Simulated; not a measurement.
Values are calculated unless marked as measured or tabulated.
How relativity changes the ionisation of the polonium ion Po+ ([Hg] 6p3) to Po2+ ([Hg] 6p2). Spin-unpolarised spherical Kohn-Sham, PBE, point nucleus unless stated (finite: rms radius 5.5628 fm), a radial shooting solver on a logarithmic mesh with Libxc functionals. A level marked "c x" has the speed of light scaled by that factor and shares open shells by 2j + 1; other Dirac levels either fill j = l - 1/2 first or share by 2j + 1.

| level | E(Po+) (hartree) | E(Po2+) (hartree) | IE (eV) | HOMO | <r> HOMO (bohr) |
|---|---|---|---|---|---|
| non-rel. | -20679.8902 | -20679.2687 | 16.914 | 6p | 2.687 |
| scalar-rel. | -22192.3769 | -22191.7523 | 16.996 | 6p | 2.624 |
| scalar-rel., finite nucleus | -22185.1036 | -22184.4789 | 16.999 | 6p | 2.624 |
| Dirac, 2j+1 shares | -22247.4046 | -22246.7726 | 17.197 | 6p3/2 | 2.718 |
| Dirac, low j first | -22247.5067 | -22246.9287 | 15.729 | 6p3/2 | 2.743 |
| Dirac, 2j+1 shares, finite nucleus | -22240.0284 | -22239.3963 | 17.200 | 6p3/2 | 2.718 |
| Dirac, c x 0.75 | -24213.4378 | -24212.7794 | 17.916 | 6p3/2 | 2.779 |
| Dirac, c x 0.85 | -23087.2357 | -23086.5945 | 17.449 | 6p3/2 | 2.742 |
| Dirac, c x 5 | -20731.3355 | -20730.7138 | 16.920 | 6p3/2 | 2.688 |

NIST Atomic Spectra Database: 19 eV (semi-empirical). The relativistic part of the total energy of Po+ is -1560 hartree (Dirac, 2j+1 shares, finite nucleus), 7.5 % of the non-relativistic value. Spin polarisation and multiplet splitting of open shells are left out at every level.

Beside tabulated values, note that relativity, absent from the non-relativistic runs, is large for the heavy elements, and spin-unpolarised runs miss the spin-polarisation part of the exchange energy of open shells, and scalar-relativistic runs lack spin-orbit coupling.

Cost: 18 timed runs behind this took 0.12 to 0.19 s of wall time each (median 0.18 s), on one thread of Arm Neoverse V2. The hosts were shared with other jobs.
